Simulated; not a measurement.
Born–Oppenheimer molecular dynamics of BClFH$_{4}$N (8 atoms, charge 0, multiplicity 1). It starts at the highest image of a converged band. Of that band: Neighbouring images differ by up to 1.8 eV, so the band resolves the path poorly. A vibrational analysis at the climbing image gives one clearly imaginary mode, 1882i cm⁻¹: a first-order saddle point.

These are results of RHF/def2-SVP, not measurements.

```
ensemble                      : NVE (velocity Verlet)
time step                     : 0.5 fs
steps asked                   : 200
starting velocities drawn for : 300 K
seed                          : 5936
```

Frames 0.5 fs apart, positions in Å, forces in eV/Å.

Velocities at 60 fs (Å/ps):

```
B 2.69 2.96 4.30
N -2.74 -17.83 -1.78
H -26.91 -12.47 -21.25
H -4.73 29.82 -46.72
F -0.75 -1.72 0.79
Cl 2.10 0.71 4.04
H 1.79 103.64 -32.13
H -20.78 102.30 -78.04
```

```xyz
8
Properties=species:S:1:pos:R:3:forces:R:3 time_fs=60 energy_less_start_eV=-1.801 T=2623
B -0.044 -0.349 0.378 1.22 3.73 2.40
N -0.096 -0.116 1.802 0.51 -1.13 -2.16
H -0.938 -0.103 2.308 -0.87 -0.32 0.19
H 0.604 0.389 2.278 0.89 0.16 0.11
F 0.984 0.143 -0.324 0.38 -1.23 0.65
Cl -1.478 -0.425 -0.525 -2.13 -1.20 -1.19
H -0.674 3.844 -0.919 0.45 1.03 0.33
H -0.379 4.533 -0.701 -0.45 -1.03 -0.33
8
Properties=species:S:1:pos:R:3:forces:R:3 time_fs=60.5 energy_less_start_eV=-1.844 T=2677
B -0.043 -0.347 0.380 1.10 3.58 2.21
N -0.097 -0.125 1.801 0.37 -1.04 -1.90
H -0.953 -0.110 2.298 -0.48 -0.26 0.07
H 0.603 0.404 2.255 0.71 0.11 0.18
F 0.983 0.142 -0.323 0.43 -1.18 0.65
Cl -1.478 -0.425 -0.523 -2.14 -1.20 -1.22
H -0.673 3.897 -0.934 0.27 0.63 0.18
H -0.390 4.583 -0.740 -0.27 -0.64 -0.18
8
Properties=species:S:1:pos:R:3:forces:R:3 time_fs=61 energy_less_start_eV=-1.878 T=2721
B -0.041 -0.344 0.383 0.96 3.40 1.97
N -0.098 -0.134 1.799 0.28 -0.85 -1.52
H -0.968 -0.117 2.288 -0.04 -0.21 -0.07
H 0.604 0.420 2.232 0.44 -0.02 0.19
F 0.983 0.141 -0.323 0.49 -1.12 0.66
Cl -1.477 -0.425 -0.521 -2.13 -1.19 -1.23
H -0.671 3.952 -0.950 0.05 0.10 0.03
H -0.402 4.631 -0.780 -0.05 -0.11 -0.03
8
Properties=species:S:1:pos:R:3:forces:R:3 time_fs=61.5 energy_less_start_eV=-1.894 T=2742
B -0.039 -0.341 0.386 0.80 3.21 1.69
N -0.100 -0.143 1.798 0.25 -0.60 -1.09
H -0.984 -0.124 2.277 0.40 -0.15 -0.20
H 0.605 0.435 2.210 0.10 -0.22 0.18
F 0.983 0.139 -0.322 0.56 -1.06 0.65
Cl -1.476 -0.425 -0.519 -2.11 -1.18 -1.23
H -0.668 4.007 -0.965 -0.18 -0.50 -0.11
H -0.413 4.679 -0.820 0.18 0.49 0.11
8
Properties=species:S:1:pos:R:3:forces:R:3 time_fs=62 energy_less_start_eV=-1.894 T=2742
B -0.037 -0.337 0.390 0.62 2.99 1.37
N -0.101 -0.153 1.796 0.29 -0.29 -0.66
H -0.999 -0.133 2.267 0.78 -0.10 -0.30
H 0.607 0.450 2.188 -0.25 -0.44 0.17
F 0.983 0.138 -0.321 0.62 -0.99 0.65
Cl -1.475 -0.425 -0.517 -2.07 -1.16 -1.23
H -0.667 4.060 -0.980 -0.37 -1.03 -0.19
H -0.424 4.728 -0.859 0.37 1.02 0.19
8
Properties=species:S:1:pos:R:3:forces:R:3 time_fs=62.5 energy_less_start_eV=-1.887 T=2734
B -0.034 -0.332 0.394 0.44 2.75 1.02
N -0.102 -0.162 1.794 0.38 0.02 -0.27
H -1.012 -0.141 2.255 1.08 -0.05 -0.36
H 0.608 0.463 2.167 -0.57 -0.67 0.18
F 0.982 0.137 -0.321 0.70 -0.91 0.64
Cl -1.475 -0.425 -0.516 -2.03 -1.14 -1.21
H -0.666 4.111 -0.996 -0.46 -1.33 -0.20
H -0.435 4.780 -0.899 0.46 1.33 0.20
8
Properties=species:S:1:pos:R:3:forces:R:3 time_fs=63 energy_less_start_eV=-1.884 T=2730
B -0.032 -0.326 0.398 0.24 2.50 0.64
N -0.103 -0.172 1.792 0.53 0.30 0.06
H -1.022 -0.149 2.243 1.26 0.00 -0.36
H 0.608 0.475 2.146 -0.83 -0.86 0.22
F 0.982 0.135 -0.320 0.77 -0.83 0.64
Cl -1.475 -0.425 -0.514 -1.97 -1.11 -1.19
H -0.666 4.159 -1.013 -0.42 -1.30 -0.15
H -0.444 4.835 -0.937 0.42 1.29 0.15
8
Properties=species:S:1:pos:R:3:forces:R:3 time_fs=63.5 energy_less_start_eV=-1.888 T=2734
B -0.030 -0.320 0.403 0.04 2.24 0.24
N -0.104 -0.181 1.790 0.70 0.54 0.32
H -1.029 -0.158 2.229 1.32 0.05 -0.31
H 0.605 0.486 2.125 -1.01 -1.00 0.30
F 0.983 0.133 -0.319 0.85 -0.75 0.63
Cl -1.475 -0.425 -0.512 -1.91 -1.08 -1.16
H -0.667 4.204 -1.029 -0.29 -0.94 -0.08
H -0.452 4.893 -0.976 0.29 0.93 0.08
8
Properties=species:S:1:pos:R:3:forces:R:3 time_fs=64 energy_less_start_eV=-1.892 T=2739
B -0.027 -0.314 0.407 -0.16 1.98 -0.18
N -0.105 -0.190 1.788 0.91 0.72 0.50
H -1.034 -0.166 2.215 1.26 0.08 -0.21
H 0.601 0.493 2.105 -1.09 -1.08 0.41
F 0.983 0.131 -0.318 0.93 -0.66 0.61
Cl -1.475 -0.425 -0.511 -1.84 -1.04 -1.13
H -0.669 4.247 -1.046 -0.11 -0.37 -0.02
H -0.460 4.953 -1.014 0.11 0.36 0.02
8
Properties=species:S:1:pos:R:3:forces:R:3 time_fs=64.5 energy_less_start_eV=-1.888 T=2734
B -0.025 -0.307 0.412 -0.36 1.71 -0.60
N -0.105 -0.200 1.786 1.13 0.82 0.62
H -1.035 -0.174 2.201 1.08 0.12 -0.06
H 0.593 0.498 2.086 -1.09 -1.07 0.55
F 0.983 0.130 -0.317 1.01 -0.57 0.59
Cl -1.475 -0.425 -0.510 -1.77 -1.00 -1.10
H -0.671 4.289 -1.063 0.07 0.26 0.00
H -0.467 5.014 -1.052 -0.08 -0.26 0.00
8
Properties=species:S:1:pos:R:3:forces:R:3 time_fs=65 energy_less_start_eV=-1.875 T=2717
B -0.023 -0.300 0.416 -0.55 1.44 -1.02
N -0.106 -0.209 1.784 1.36 0.85 0.67
H -1.033 -0.182 2.186 0.79 0.15 0.11
H 0.584 0.501 2.069 -0.99 -0.98 0.73
F 0.984 0.128 -0.316 1.09 -0.48 0.57
Cl -1.475 -0.426 -0.509 -1.69 -0.96 -1.06
H -0.673 4.331 -1.080 0.22 0.81 -0.02
H -0.475 5.075 -1.090 -0.22 -0.81 0.01
8
Properties=species:S:1:pos:R:3:forces:R:3 time_fs=65.5 energy_less_start_eV=-1.854 T=2690
B -0.020 -0.292 0.420 -0.73 1.17 -1.43
N -0.106 -0.218 1.782 1.57 0.79 0.68
H -1.030 -0.190 2.171 0.42 0.17 0.31
H 0.571 0.501 2.053 -0.80 -0.81 0.91
F 0.984 0.126 -0.314 1.16 -0.39 0.55
Cl -1.475 -0.426 -0.507 -1.62 -0.91 -1.02
H -0.675 4.375 -1.097 0.31 1.21 -0.06
H -0.483 5.133 -1.128 -0.31 -1.22 0.05
```

Of the whole run (100 fs, mean temperature of the second half 2757 K): The conserved energy stayed within 0.25 meV per atom of its start (net change 0.065 meV per atom), so the integration is sound. The kinetic energy rose, since the run started high on the potential surface and went downhill. It ends in pieces (BClFH2N + H2), so much of that is their flight and rotation, not heat. A run of 0.1 ps of so small a system gives no equilibrium averages. The orbitals stay closed-shell, which can raise the energy where a bond breaks towards radicals; this wasn't checked here.

The run took 3.1 min on 1 thread of Arm Neoverse V2, with other jobs on the host, peak memory 0.16 GiB.
